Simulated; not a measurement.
The fermium ion Fm78+, 22 electrons, occupied as [Ar] 3d4.

All-electron calculation, non-relativistic Kohn-Sham, TPSS, spin-polarised, spherical densities, point nucleus; open shells are filled with parallel spins first (spin-orbit coupling, left out, can overturn this in heavy ions); meta-GGA in the generalised Kohn-Sham scheme; relativity is left out, which matters for an element this heavy. Program: a radial shooting solver on a logarithmic mesh with Libxc functionals.

Energy parts (hartree):
| part | energy |
|---|---|
| total | -24272.8546 |
| kinetic | 24271.7026 |
| electron-nucleus | -50836.3646 |
| Hartree | 2549.3971 |
| exchange-correlation | -257.5897 |

Orbitals (lengths in bohr, moments of r in powers of bohr; <r^-3> diverges for s and p1/2):
orbital  occ.  eigenvalue (hartree)  <1/r>       <r^4>  <r^-3>
1s up       1             -4625.441  99.46   2.337e-07       -
1s down     1             -4625.439  99.46   2.337e-07       -
2s up       1             -1001.725  23.83  0.00003489       -
2s down     1             -1000.526  23.85  0.00003481       -
2p up       3             -980.3985  23.83  0.00002147   36900
2p down     3             -979.5237  23.85  0.00002140   36970
3s up       1             -402.4765  9.970   0.0009007       -
3s down     1             -401.4397  9.943   0.0009058       -
3p up       3             -393.3847  9.925   0.0007558    9539
3p down     3             -392.1784  9.897   0.0007613    9475
3d up       4             -378.2806  9.831   0.0004457    1763
3d down     0             -376.6152  9.815   0.0004504    1757
4s up       0             -215.1257  5.367    0.009708       -
4s down     0             -214.7490  5.355    0.009764       -
4p up       0             -210.9841  5.336    0.009031    3674
4p down     0             -210.5615  5.325    0.009093    3656

The highest occupied level is 3d up at -10293.5 eV. Virial ratio -V/T = 2.00005. Summed over all electrons, <r^2> = 0.2805 bohr^2, which gives a Langevin (diamagnetic) susceptibility term of -0.222 x 10^-6 cm^3/mol. The electron density at the nucleus is 7.21e+05 e/bohr^3. The spin density at the nucleus is -23.83 e/bohr^3 (1s -1.41, 2s -79.38, 3s 56.96). For comparison, the ionisation energy in NIST's Atomic Spectra Database is 10660 eV (theoretical). In exact Kohn-Sham theory the highest level is minus the ionisation energy, but local and semilocal functionals leave it too shallow, through self-interaction and a potential that decays too fast; potentials with the right tail come closer. Spin moment in Bohr magnetons: 4. The density falls to 0.001 e/bohr^3 at r = 0.46 bohr.

Timing: the calculation behind this took 0.11 s on one thread (processor not recorded).
